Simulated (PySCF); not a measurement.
**Electron correlation in Fm⁸²⁺ (fermium, charge +82)**

Starting occupation: [Ar]. Calculation: PySCF 2.14, in an uncontracted even-tempered set (17 s from 12 bohr⁻², ratio 2.6; 15 p from 16 bohr⁻², ratio 2.6; 5 d from 16 bohr⁻², ratio 2.8; 3 f from 240 bohr⁻², ratio 2.8); X2C-1e with screened-nucleus spin-orbit coupling, Gaussian nucleus. Frozen: [Ne]; 8 electrons correlated; the 60 highest virtual spinors left out.

MP2 pair energies summed by pair of shells (mhartree):

| pair | energy | share (%) |
| --- | --- | --- |
| 3p3/2-3p3/2 | -212.63 | 46.2 |
| 3p1/2-3p3/2 | -149.30 | 32.4 |
| 3p1/2-3p1/2 | -36.99 | 8.0 |
| 3p3/2-3s1/2 | -28.88 | 6.3 |
| 3p1/2-3s1/2 | -17.90 | 3.9 |
| 3s1/2-3s1/2 | -15.02 | 3.3 |

Total MP2 correlation energy: -460.71 mhartree.

The virtual space was cut to 54 spinors, which keep -443.75 of the -460.71 mhartree of MP2 correlation.

| level | correlation energy (mhartree) |
| --- | --- |
| CCSD | -473.74 |
| (T) | -0.67 |
| CCSD(T) | -474.41 |

Diagnostics: T1 = 7.6e-05, largest double amplitude 0.024.

Cost of the coupled-cluster step: roughly 25 core-seconds, for 8 occupied and 54 virtual spinors.

The coupled-cluster values are those of the cut space; adding the MP2 remainder, -16.96 mhartree, estimates the full space.

At this charge the one-electron X2C treatment keeps the bare 1/r₁₂, with no two-electron picture change or Breit term. The effect here is smaller than on the frozen 1s shell.
